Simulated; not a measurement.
Program: an electronic-structure code. Geometries: PBE0-D4/def2-TZVP. ΔE: electronic, gas phase. CBS: MP2 limit from def2 TZ/QZ plus the TZ coupled-cluster correction, frozen cores. This one scheme is used for every species. DFT in def2-TZVPP. For Br outer-core shells are correlated without core-valence functions, which leaves a few kJ/mol of doubt a bond. Scalar relativity is left out up to krypton. One conformer a species, not always the lowest.

Consider the hydrogenolysis of a B–Br bond: `COBBr` + H₂ → `BOC` + HBr.

CCSD(T)/CBS gives +66.3 kJ/mol.

**Question.** Another level gave +65.0 kJ/mol. Which?
A. SCS-MP2/def2-TZVPP
B. r2SCANh-D4/def2-TZVPP
C. HF/def2-TZVPP
D. BHLYP/def2-TZVPP

**Answer.** A. SCS-MP2/def2-TZVPP 65.0, r2SCANh-D4 70.0, HF/def2-TZVPP 47.6, BHLYP 54.1 kJ/mol.

Largest T1 diagnostic among the species: 0.014.

At CCSD(T), def2-SVP lies −8.2 kJ/mol from the extrapolated value and def2-TZVPP −2.7 kJ/mol. The D4 term adds +6.3 kJ/mol with B3LYP and +3.4 kJ/mol with PBE0; it sums over pairs of atoms, weighted by their polarisabilities, and B3LYP, whose exchange is more repulsive, gets the larger term. Leaving LDA and LC-ωPBE aside and taking each functional with its dispersion term where it has one, the values, not all of them listed here, spread over 13.0 kJ/mol, from CAM-B3LYP-D4 to r2SCAN-D4. LDA lies +3.3 kJ/mol from PBE without D4.

B3LYP here is the variant with VWN-RPA as its local correlation; programs differ in this.

CCSD(T)/CBS has its own doubt, a few kJ/mol and more with outer-core shells, so smaller differences from it don't rank the levels.

Wall-clock times of runs on species here (2 to 8 atoms): CCSD(T)/def2-SVP single point (4 runs), 0.1 to 2.5 s each; CAM-B3LYP-D4/def2-TZVPP single point (4 runs), 0.1 to 1.6 s each; r2SCAN-D4/def2-TZVPP single point (4 runs), 0.2 to 2.1 s each; PBE0-D4/def2-TZVP vibrational analysis (4 runs), 0.15 to 51 s each. They ran on 2 to 4 threads of AMD EPYC 7R13 or Arm Neoverse V1 (where recorded). Some hosts were shared, so the times are rough. The program was a development build.
